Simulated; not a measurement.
Relaxation of a periodic cell of 20 atoms, HN₂Cl (contents 5 N2 + 5 HCl, density as packed 0.89 g/cm³ with natural masses), to a largest force component of 0.3 eV/Å in at most 15 steps.

These are results of an electronic-structure code, DFT PBE-D3(BJ), scalar-relativistic, plane waves, PAW, not measurements. Settings: accuracy low, cutoff 420 eV, k mesh 1x1x1, fermi-dirac smearing 0.02 eV, no spin polarisation.

```xyz
20
Lattice="8.4320 0.0000 0.0000 0.0000 8.4320 0.0000 0.0000 0.0000 8.4320" Properties=species:S:1:pos:R:3:forces:R:3
N 4.423 4.602 0.253 1.04 3.35 -0.65
N 4.763 5.667 0.088 -1.11 -3.35 0.48
N 3.440 6.255 4.676 2.10 2.71 -1.15
N 4.145 7.044 4.278 -2.34 -2.56 1.27
N 7.737 2.050 8.342 0.42 0.47 -3.76
N 7.852 2.129 7.221 -0.35 -0.27 3.45
N 2.135 0.598 6.337 0.97 3.44 -0.22
N 2.433 1.686 6.277 -0.98 -3.42 0.21
N 5.366 1.177 4.541 0.13 2.02 3.10
N 5.368 1.802 5.482 -0.03 -2.07 -2.81
Cl 0.818 5.950 7.718 0.36 0.17 0.59
H 1.303 5.838 6.539 0.09 -0.02 -0.24
Cl 8.134 0.845 2.596 0.56 -0.16 0.17
H 7.346 1.041 3.587 -0.18 0.02 0.18
Cl 6.840 5.045 5.991 -0.29 -0.35 -0.24
H 6.526 6.103 5.343 -0.05 0.23 -0.17
Cl 4.708 3.902 3.142 0.04 -0.12 -0.42
H 4.346 4.204 4.332 -0.01 -0.07 0.28
Cl 5.279 0.569 0.956 -0.10 -0.09 -0.17
H 4.174 0.862 1.532 -0.28 0.07 0.09
```

Problem. Where does it end, and by what steps?

Solution. The run ended unconverged. Limits of this set-up: coarse k mesh, low accuracy level. After 14 steps the energy has fallen by 1.463 eV; Cl13 moved furthest, 1.28 Å.

```json
{"step": "0", "energy less start (eV)": "0.0000", "largest force component (eV/Å)": "3.755", "accepted": "yes"}
{"step": "1", "energy less start (eV)": "-0.5728", "largest force component (eV/Å)": "0.373", "accepted": "yes"}
{"step": "2", "energy less start (eV)": "-0.7307", "largest force component (eV/Å)": "0.536", "accepted": "yes"}
{"step": "3", "energy less start (eV)": "-0.8099", "largest force component (eV/Å)": "1.870", "accepted": "yes"}
{"step": "4", "energy less start (eV)": "-0.9425", "largest force component (eV/Å)": "1.351", "accepted": "yes"}
{"step": "5", "energy less start (eV)": "-1.0257", "largest force component (eV/Å)": "0.780", "accepted": "yes"}
{"step": "6", "energy less start (eV)": "-1.1300", "largest force component (eV/Å)": "0.403", "accepted": "yes"}
{"step": "7", "energy less start (eV)": "-1.1889", "largest force component (eV/Å)": "0.941", "accepted": "yes"}
{"step": "8", "energy less start (eV)": "-1.2419", "largest force component (eV/Å)": "0.801", "accepted": "yes"}
{"step": "9", "energy less start (eV)": "-1.2957", "largest force component (eV/Å)": "0.458", "accepted": "yes"}
{"step": "10", "energy less start (eV)": "-1.3511", "largest force component (eV/Å)": "1.359", "accepted": "yes"}
{"step": "11", "energy less start (eV)": "-1.3933", "largest force component (eV/Å)": "1.332", "accepted": "yes"}
{"step": "12", "energy less start (eV)": "-1.3926", "largest force component (eV/Å)": "3.551", "accepted": "no"}
{"step": "13", "energy less start (eV)": "-1.4348", "largest force component (eV/Å)": "0.731", "accepted": "yes"}
{"step": "14", "energy less start (eV)": "-1.4628", "largest force component (eV/Å)": "0.464", "accepted": "yes"}
```

```xyz
20
Lattice="8.4320 0.0000 0.0000 0.0000 8.4320 0.0000 0.0000 0.0000 8.4320" Properties=species:S:1:pos:R:3
N 4.538 4.431 -0.343
N 4.735 5.514 -0.410
N 2.810 6.558 5.040
N 3.796 6.772 4.598
N 7.748 2.655 8.895
N 7.732 2.713 7.795
N 2.124 1.173 6.254
N 2.243 2.265 6.347
N 5.758 1.255 5.012
N 5.549 1.066 6.081
Cl 0.783 6.283 7.987
H 1.276 6.249 6.793
Cl 8.275 -0.261 3.226
H 7.265 0.258 2.586
Cl 6.832 4.826 4.805
H 6.830 6.054 4.358
Cl 3.929 3.508 3.079
H 5.041 3.936 3.651
Cl 5.135 0.510 1.446
H 4.738 1.606 2.033
```

Time of the run: 41 s on 1 thread of Arm Neoverse V2, on a shared host, peak memory 0.5 GiB.
